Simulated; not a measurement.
# Molecular dynamics of C₄H₁₀OSi

The input (input.yaml):

```yaml
crystal:
  periodic: [false, false, false]
  atoms:
    - { symbol: C, position_ang: [0.509693, 0.033543, 1.913835] }
    - { symbol: C, position_ang: [0.703836, 0.297497, 0.383015] }
    - { symbol: C, position_ang: [0.804697, -1.021738, -0.529003] }
    - { symbol: C, position_ang: [-0.260551, -0.664935, -1.668303] }
    - { symbol: Si, position_ang: [-0.766607, 0.892054, -0.707156] }
    - { symbol: O, position_ang: [-2.366275, 0.749986, -0.057268] }
    - { symbol: H, position_ang: [1.373384, -0.522312, 2.337298] }
    - { symbol: H, position_ang: [-0.406038, -0.563712, 2.105288] }
    - { symbol: H, position_ang: [0.41736, 0.988899, 2.472344] }
    - { symbol: H, position_ang: [1.60782, 0.92906, 0.241287] }
    - { symbol: H, position_ang: [0.493593, -1.923647, 0.04065] }
    - { symbol: H, position_ang: [1.82784, -1.204138, -0.922749] }
    - { symbol: H, position_ang: [0.218257, -0.479299, -2.649457] }
    - { symbol: H, position_ang: [-1.029754, -1.449964, -1.80223] }
    - { symbol: H, position_ang: [-0.56904, 2.194896, -1.360515] }
    - { symbol: H, position_ang: [-2.581216, 1.721009, 0.247263] }
basis:
  gaussian: { orbitals: STO-3G }
hamiltonian:
  xc: blyp
md:
  timestep: 0.25
  n_steps: 143
  ensemble: nvt_langevin
  temperature: 400.0
  initial_velocities: maxwell_boltzmann
  seed: 240135
  friction: 0.001
```

Run as:

```bash
$ dft run input.yaml --threads 1 --pin off --max-ram 2048MiB --backend cpu --events-out ev --progress --plain --runs-dir out
```

It starts from a relaxed structure.

Output, in part (one step line in 2, the closing report, with atoms numbered from 0):

```
md step     0: t =     0.00 fs  T =   375.0 K  F+E_penalty+E_count = -14060.30132342 eV  E_kin = 0.775560 eV  (23 SCF iters)
md step     2: t =     0.50 fs  T =   367.2 K  F+E_penalty+E_count = -14060.27686289 eV  E_kin = 0.759526 eV  (26 SCF iters)
md step     4: t =     1.00 fs  T =   340.5 K  F+E_penalty+E_count = -14060.20908441 eV  E_kin = 0.704222 eV  (26 SCF iters)
md step     6: t =     1.50 fs  T =   295.1 K  F+E_penalty+E_count = -14060.11589460 eV  E_kin = 0.610391 eV  (20 SCF iters)
md step     8: t =     2.00 fs  T =   250.4 K  F+E_penalty+E_count = -14060.02207816 eV  E_kin = 0.517773 eV  (20 SCF iters)
md step    10: t =     2.50 fs  T =   212.6 K  F+E_penalty+E_count = -14059.94658756 eV  E_kin = 0.439720 eV  (20 SCF iters)
md step    12: t =     3.00 fs  T =   193.2 K  F+E_penalty+E_count = -14059.89958859 eV  E_kin = 0.399586 eV  (20 SCF iters)
md step    14: t =     3.50 fs  T =   181.9 K  F+E_penalty+E_count = -14059.87803833 eV  E_kin = 0.376211 eV  (21 SCF iters)
md step    16: t =     4.00 fs  T =   179.0 K  F+E_penalty+E_count = -14059.86739701 eV  E_kin = 0.370299 eV  (21 SCF iters)
md step    18: t =     4.50 fs  T =   178.0 K  F+E_penalty+E_count = -14059.85379578 eV  E_kin = 0.368029 eV  (21 SCF iters)
md step    20: t =     5.00 fs  T =   163.4 K  F+E_penalty+E_count = -14059.82690449 eV  E_kin = 0.337922 eV  (21 SCF iters)
md step    22: t =     5.50 fs  T =   149.4 K  F+E_penalty+E_count = -14059.78700605 eV  E_kin = 0.309074 eV  (20 SCF iters)
md step    24: t =     6.00 fs  T =   130.5 K  F+E_penalty+E_count = -14059.74094604 eV  E_kin = 0.269983 eV  (20 SCF iters)
md step    26: t =     6.50 fs  T =   110.3 K  F+E_penalty+E_count = -14059.70080842 eV  E_kin = 0.228041 eV  (20 SCF iters)
md step    28: t =     7.00 fs  T =   100.0 K  F+E_penalty+E_count = -14059.67891969 eV  E_kin = 0.206899 eV  (20 SCF iters)
md step    30: t =     7.50 fs  T =   102.7 K  F+E_penalty+E_count = -14059.68330505 eV  E_kin = 0.212320 eV  (20 SCF iters)
md step    32: t =     8.00 fs  T =   120.7 K  F+E_penalty+E_count = -14059.71792175 eV  E_kin = 0.249563 eV  (20 SCF iters)
md step    34: t =     8.50 fs  T =   150.8 K  F+E_penalty+E_count = -14059.77880711 eV  E_kin = 0.311847 eV  (21 SCF iters)
md step    36: t =     9.00 fs  T =   187.6 K  F+E_penalty+E_count = -14059.85501087 eV  E_kin = 0.387994 eV  (21 SCF iters)
md step    38: t =     9.50 fs  T =   222.6 K  F+E_penalty+E_count = -14059.93148909 eV  E_kin = 0.460398 eV  (21 SCF iters)
md step    40: t =    10.00 fs  T =   251.4 K  F+E_penalty+E_count = -14059.99134253 eV  E_kin = 0.519920 eV  (21 SCF iters)
md step    42: t =    10.50 fs  T =   267.5 K  F+E_penalty+E_count = -14060.02288598 eV  E_kin = 0.553253 eV  (21 SCF iters)
md step    44: t =    11.00 fs  T =   270.5 K  F+E_penalty+E_count = -14060.02269549 eV  E_kin = 0.559372 eV  (21 SCF iters)
md step    46: t =    11.50 fs  T =   260.7 K  F+E_penalty+E_count = -14059.99811715 eV  E_kin = 0.539145 eV  (21 SCF iters)
md step    48: t =    12.00 fs  T =   249.9 K  F+E_penalty+E_count = -14059.96646342 eV  E_kin = 0.516848 eV  (21 SCF iters)
md step    50: t =    12.50 fs  T =   237.7 K  F+E_penalty+E_count = -14059.94462276 eV  E_kin = 0.491692 eV  (21 SCF iters)
md step    52: t =    13.00 fs  T =   234.4 K  F+E_penalty+E_count = -14059.94221814 eV  E_kin = 0.484688 eV  (20 SCF iters)
md step    54: t =    13.50 fs  T =   238.9 K  F+E_penalty+E_count = -14059.95782922 eV  E_kin = 0.493983 eV  (20 SCF iters)
md step    56: t =    14.00 fs  T =   250.8 K  F+E_penalty+E_count = -14059.97585186 eV  E_kin = 0.518767 eV  (21 SCF iters)
md step    58: t =    14.50 fs  T =   248.8 K  F+E_penalty+E_count = -14059.98139378 eV  E_kin = 0.514647 eV  (22 SCF iters)
md step    60: t =    15.00 fs  T =   244.9 K  F+E_penalty+E_count = -14059.96521850 eV  E_kin = 0.506490 eV  (21 SCF iters)
md step    62: t =    15.50 fs  T =   224.5 K  F+E_penalty+E_count = -14059.92574407 eV  E_kin = 0.464275 eV  (21 SCF iters)
md step    64: t =    16.00 fs  T =   198.0 K  F+E_penalty+E_count = -14059.87306802 eV  E_kin = 0.409593 eV  (21 SCF iters)
md step    66: t =    16.50 fs  T =   174.1 K  F+E_penalty+E_count = -14059.82073564 eV  E_kin = 0.360013 eV  (21 SCF iters)
md step    68: t =    17.00 fs  T =   152.8 K  F+E_penalty+E_count = -14059.78171144 eV  E_kin = 0.316112 eV  (24 SCF iters)
md step    70: t =    17.50 fs  T =   148.0 K  F+E_penalty+E_count = -14059.76701006 eV  E_kin = 0.306072 eV  (20 SCF iters)
md step    72: t =    18.00 fs  T =   155.0 K  F+E_penalty+E_count = -14059.77907733 eV  E_kin = 0.320599 eV  (20 SCF iters)
md step    74: t =    18.50 fs  T =   172.4 K  F+E_penalty+E_count = -14059.81286666 eV  E_kin = 0.356508 eV  (21 SCF iters)
md step    76: t =    19.00 fs  T =   194.4 K  F+E_penalty+E_count = -14059.86167541 eV  E_kin = 0.402036 eV  (21 SCF iters)
md step    78: t =    19.50 fs  T =   225.2 K  F+E_penalty+E_count = -14059.91284728 eV  E_kin = 0.465819 eV  (21 SCF iters)
md step    80: t =    20.00 fs  T =   250.1 K  F+E_penalty+E_count = -14059.95236419 eV  E_kin = 0.517263 eV  (21 SCF iters)
md step    82: t =    20.50 fs  T =   258.6 K  F+E_penalty+E_count = -14059.96802497 eV  E_kin = 0.534798 eV  (20 SCF iters)
md step    84: t =    21.00 fs  T =   259.2 K  F+E_penalty+E_count = -14059.95677422 eV  E_kin = 0.536089 eV  (20 SCF iters)
md step    86: t =    21.50 fs  T =   243.5 K  F+E_penalty+E_count = -14059.92627034 eV  E_kin = 0.503583 eV  (20 SCF iters)
md step    88: t =    22.00 fs  T =   227.9 K  F+E_penalty+E_count = -14059.89012093 eV  E_kin = 0.471348 eV  (20 SCF iters)
md step    90: t =    22.50 fs  T =   216.9 K  F+E_penalty+E_count = -14059.86516638 eV  E_kin = 0.448574 eV  (19 SCF iters)
md step    92: t =    23.00 fs  T =   218.9 K  F+E_penalty+E_count = -14059.86021604 eV  E_kin = 0.452734 eV  (24 SCF iters)
md step    94: t =    23.50 fs  T =   224.0 K  F+E_penalty+E_count = -14059.87402178 eV  E_kin = 0.463257 eV  (20 SCF iters)
md step    96: t =    24.00 fs  T =   237.5 K  F+E_penalty+E_count = -14059.89842230 eV  E_kin = 0.491236 eV  (20 SCF iters)
md step    98: t =    24.50 fs  T =   244.7 K  F+E_penalty+E_count = -14059.92146464 eV  E_kin = 0.506116 eV  (20 SCF iters)
md step   100: t =    25.00 fs  T =   252.0 K  F+E_penalty+E_count = -14059.93180259 eV  E_kin = 0.521099 eV  (20 SCF iters)
md step   102: t =    25.50 fs  T =   244.6 K  F+E_penalty+E_count = -14059.92599391 eV  E_kin = 0.505807 eV  (20 SCF iters)
md step   104: t =    26.00 fs  T =   236.7 K  F+E_penalty+E_count = -14059.90607369 eV  E_kin = 0.489576 eV  (20 SCF iters)
md step   106: t =    26.50 fs  T =   225.8 K  F+E_penalty+E_count = -14059.87767663 eV  E_kin = 0.466950 eV  (20 SCF iters)
md step   108: t =    27.00 fs  T =   213.6 K  F+E_penalty+E_count = -14059.84822255 eV  E_kin = 0.441753 eV  (20 SCF iters)
md step   110: t =    27.50 fs  T =   202.2 K  F+E_penalty+E_count = -14059.82532715 eV  E_kin = 0.418126 eV  (20 SCF iters)
md step   112: t =    28.00 fs  T =   197.6 K  F+E_penalty+E_count = -14059.81597645 eV  E_kin = 0.408700 eV  (19 SCF iters)
md step   114: t =    28.50 fs  T =   197.1 K  F+E_penalty+E_count = -14059.82255834 eV  E_kin = 0.407533 eV  (19 SCF iters)
md step   116: t =    29.00 fs  T =   208.6 K  F+E_penalty+E_count = -14059.84030498 eV  E_kin = 0.431467 eV  (19 SCF iters)
md step   118: t =    29.50 fs  T =   218.7 K  F+E_penalty+E_count = -14059.86051429 eV  E_kin = 0.452337 eV  (20 SCF iters)
md step   120: t =    30.00 fs  T =   226.1 K  F+E_penalty+E_count = -14059.87447599 eV  E_kin = 0.467556 eV  (20 SCF iters)
md step   122: t =    30.50 fs  T =   229.3 K  F+E_penalty+E_count = -14059.87615640 eV  E_kin = 0.474174 eV  (20 SCF iters)
md step   124: t =    31.00 fs  T =   219.5 K  F+E_penalty+E_count = -14059.86161391 eV  E_kin = 0.453960 eV  (20 SCF iters)
md step   126: t =    31.50 fs  T =   204.9 K  F+E_penalty+E_count = -14059.83486951 eV  E_kin = 0.423720 eV  (20 SCF iters)
md step   128: t =    32.00 fs  T =   190.7 K  F+E_penalty+E_count = -14059.80420762 eV  E_kin = 0.394336 eV  (20 SCF iters)
md step   130: t =    32.50 fs  T =   180.1 K  F+E_penalty+E_count = -14059.78061641 eV  E_kin = 0.372392 eV  (20 SCF iters)
md step   132: t =    33.00 fs  T =   171.2 K  F+E_penalty+E_count = -14059.77239891 eV  E_kin = 0.354106 eV  (20 SCF iters)
md step   134: t =    33.50 fs  T =   172.4 K  F+E_penalty+E_count = -14059.77909180 eV  E_kin = 0.356645 eV  (20 SCF iters)
md step   136: t =    34.00 fs  T =   177.0 K  F+E_penalty+E_count = -14059.79186083 eV  E_kin = 0.366045 eV  (19 SCF iters)
md step   138: t =    34.50 fs  T =   182.2 K  F+E_penalty+E_count = -14059.79887793 eV  E_kin = 0.376813 eV  (19 SCF iters)
md step   140: t =    35.00 fs  T =   182.7 K  F+E_penalty+E_count = -14059.79394132 eV  E_kin = 0.377931 eV  (20 SCF iters)
md step   142: t =    35.50 fs  T =   175.0 K  F+E_penalty+E_count = -14059.77616290 eV  E_kin = 0.361887 eV  (24 SCF iters)
md step   143: t =    35.75 fs  T =   169.3 K  F+E_penalty+E_count = -14059.76379431 eV  E_kin = 0.350103 eV  (24 SCF iters)
Total energy: -14059.76409343 eV, -516.6868003832 hartree
Atom 0 at     0.532900     0.162852     1.930324 Å, force    -0.562363    -1.669354     2.250370 eV/Å
Atom 1 at     0.757630     0.240375     0.429388 Å, force    -0.638799     1.939249    -1.582211 eV/Å
Atom 2 at     0.770186    -1.089077    -0.431884 Å, force     0.013986     0.464465    -1.651963 eV/Å
Atom 3 at    -0.235215    -0.673781    -1.661570 Å, force     0.769951    -0.571491     0.193783 eV/Å
Atom 4 at    -0.736953     0.878858    -0.705740 Å, force     0.078082    -0.118479     1.353702 eV/Å
Atom 5 at    -2.383500     0.826830    -0.119373 Å, force     0.102720    -0.839026    -0.176553 eV/Å
Atom 6 at     1.415197    -0.091328     2.543601 Å, force     0.651961    -0.602662    -0.359906 eV/Å
Atom 7 at    -0.231246    -0.635547     2.164081 Å, force     0.415901     0.449059    -0.140101 eV/Å
Atom 8 at     0.198806     1.047340     2.493756 Å, force    -0.541673     0.892402    -0.768939 eV/Å
Atom 9 at     1.633433     0.896475     0.202349 Å, force    -0.007660    -0.313086     0.020279 eV/Å
Atom 10 at     0.261350    -1.866180     0.125005 Å, force    -0.007098    -1.109272     0.621702 eV/Å
Atom 11 at     1.761945    -1.431918    -0.861306 Å, force    -0.595043     0.142743     0.803818 eV/Å
Atom 12 at     0.363930    -0.648252    -2.614988 Å, force    -0.750351     0.413165     0.420535 eV/Å
Atom 13 at    -1.070987    -1.400448    -1.763625 Å, force     0.236502    -0.038192    -0.185215 eV/Å
Atom 14 at    -0.600297     2.230188    -1.155302 Å, force     0.490826     0.818210    -0.687478 eV/Å
Atom 15 at    -2.507403     1.695553     0.435103 Å, force     0.343058     0.142268    -0.111822 eV/Å
Dipole moment:     0.016249     0.224423     0.001516 e Å
```

All steps were run. The mean temperature of the second half is 47 % below the set value. A run of 0.036 ps of so small a system gives no equilibrium averages. Limits of this set-up: minimal basis.

The same pairs are bonded in the first frame and the last. Pairs count as bonded within 1.25 times the sum of covalent radii (0.12 Å more for H–H).

Last frame:

```xyz
16
Properties=species:S:1:pos:R:3
C 0.533 0.163 1.930
C 0.758 0.240 0.429
C 0.770 -1.089 -0.432
C -0.235 -0.674 -1.662
Si -0.737 0.879 -0.706
O -2.384 0.827 -0.119
H 1.415 -0.091 2.544
H -0.231 -0.635 2.164
H 0.199 1.047 2.494
H 1.633 0.896 0.202
H 0.261 -1.866 0.125
H 1.762 -1.432 -0.861
H 0.364 -0.648 -2.615
H -1.071 -1.400 -1.764
H -0.600 2.230 -1.155
H -2.507 1.696 0.435
```

Run time: 8.7 min on 1 thread of Arm Neoverse V1, on a shared host, peak memory 0.1 GiB.
